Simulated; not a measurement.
The thorium ion Th89+, 1 electrons, occupied as 1s1. Calculated with a radial shooting solver on a logarithmic mesh with Libxc functionals: Dirac Kohn-Sham, BLYP, spin-unpolarised, spherical densities, finite nucleus; Fermi nuclear charge, rms radius 5.7848 fm.

Radial electron density D(r) = 4 pi r^2 rho(r):

| r (bohr) | D(r) (e/bohr) |
|---|---|
| 0.0009274 | 7.539 |
| 0.00108 | 9.246 |
| 0.001247 | 11.17 |
| 0.00144 | 13.42 |
| 0.001676 | 16.20 |
| 0.001936 | 19.23 |
| 0.002254 | 22.85 |
| 0.002603 | 26.69 |
| 0.003006 | 30.86 |
| 0.0035 | 35.54 |
| 0.004042 | 40.07 |
| 0.004705 | 44.75 |
| 0.005434 | 48.79 |
| 0.006275 | 52.12 |
| 0.007306 | 54.48 |
| 0.008437 | 55.25 |
| 0.009744 | 54.29 |
| 0.01134 | 51.23 |
| 0.0131 | 46.43 |
| 0.01525 | 39.69 |
| 0.01761 | 32.27 |
| 0.02034 | 24.57 |
| 0.02368 | 16.96 |
| 0.02735 | 10.91 |
| 0.03158 | 6.337 |
| 0.03677 | 3.142 |
| 0.04246 | 1.405 |
| 0.04943 | 0.5056 |
| 0.05709 | 0.1590 |

D(r) has 1 maximum, at r = 0.00837 bohr.

The run behind this needed 0.02 s on one thread (processor not recorded).
